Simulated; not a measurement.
Results at the PBE0-D4/def2-TZVP geometry: HOMO energy (B3LYP/def2-TZVPP) -8.41 eV; HOMO energy (PBE0/def2-TZVPP) -8.63 eV; HOMO energy (ωB97M-V/def2-TZVPP) -10.83 eV.

Each molecule was computed in one conformer, which needn't be the lowest.

Problem. Which molecule gave them?
A. `C[CH2][GeH]([F])[Cl]`
B. `FC[CH](Cl)[GeH3]`
C. `C[C](F)(Cl)[GeH3]`
D. `C[Si](C)(C)[O][Ge]([CH3])([CH3])[Cl]`

Solution. A. The others give `C[C](F)(Cl)[GeH3]`: -7.87, -8.09, -10.30; `C[Si](C)(C)[O][Ge]([CH3])([CH3])[Cl]`: -7.71, -7.92, -10.19; `FC[CH](Cl)[GeH3]`: -7.90, -8.13, -10.35.

B3LYP here is the variant with VWN-RPA as its local correlation; programs differ in this.

Wall times of runs on species here: wB97M-V/def2-TZVPP single point (4 runs), 5.5 to 29 s each. They ran on 2 to 6 threads of AMD EPYC 7R13 (where recorded), plus one NVIDIA H100 GPU for one of the runs. Some shared hosts and GPUs; development build.
